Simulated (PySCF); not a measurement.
# Two-component Hartree-Fock for Sg¹⁰⁴⁺ (seaborgium, charge +104)

Start: 1s2. Calculated with PySCF 2.14 in an uncontracted even-tempered set (15 s from 54 bohr⁻², ratio 2.6; 13 p from 71 bohr⁻², ratio 2.6; 6 d from 73 bohr⁻², ratio 2.8; 3 f from 3000 bohr⁻², ratio 2.8): generalised Hartree-Fock with the X2C-1e Hamiltonian and a Gaussian nucleus; spin-orbit coupling (SO) screened by Boettger's factors.

```tsv
spinor shell	electrons	ε, screened SO (eV)	weight of nominal j (screened SO)	rms radius, screened SO (bohr)
1s1/2	2	-183507.7	1.000	0.0120
```

```json
{"quantity": "E (hartree)", "screened SO": "-13589.59618"}
{"quantity": "M_J", "screened SO": "0"}
{"quantity": "⟨J²⟩", "screened SO": "0.000"}
{"quantity": "⟨L²⟩", "screened SO": "0.000"}
{"quantity": "⟨S²⟩", "screened SO": "0.000"}
```

Breit and QED terms are absent; they matter most for the inner s and p1/2 levels.

Densities and radii are taken from the X2C orbitals without a picture-change correction, which distorts them close to the nucleus.
